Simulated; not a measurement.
The same group exchange along the group O, S, Se.

Computed with an electronic-structure code on PBE0-D4/def2-TZVP structures; ΔE is electronic, products minus reactants. CBS: MP2 limit from def2 TZ/QZ plus the TZ coupled-cluster correction, frozen cores. This one scheme is used for every species. For Ga, Se outer-core shells are correlated without core-valence functions, which leaves a few kJ/mol of doubt a bond. Scalar relativity is left out up to krypton.

(1) Order these by ΔE at CCSD(T)/CBS, lowest first. (Best estimate.)
A. `[GaH2][SeH]` + trimethylsilane → `C[Si](C)(C)[GaH2]` + H₂Se
B. `[SH][GaH2]` + trimethylsilane → `C[Si](C)(C)[GaH2]` + H₂S
C. `[OH][GaH2]` + trimethylsilane → `C[Si](C)(C)[GaH2]` + H₂O

Largest T1 diagnostic: 0.015, for `[OH][GaH2]`.

## Answers

(1) C (+63.0 kJ/mol), B (+100.2 kJ/mol), A (+114.7 kJ/mol).

Wall-clock times of runs on species here: PBE0-D4/def2-TZVP vibrational analysis (7 runs), 0.8 s to 4.1 min each. They ran on 2 to 4 threads of AMD EPYC 7R13 (where recorded). Some shared hosts; development build.
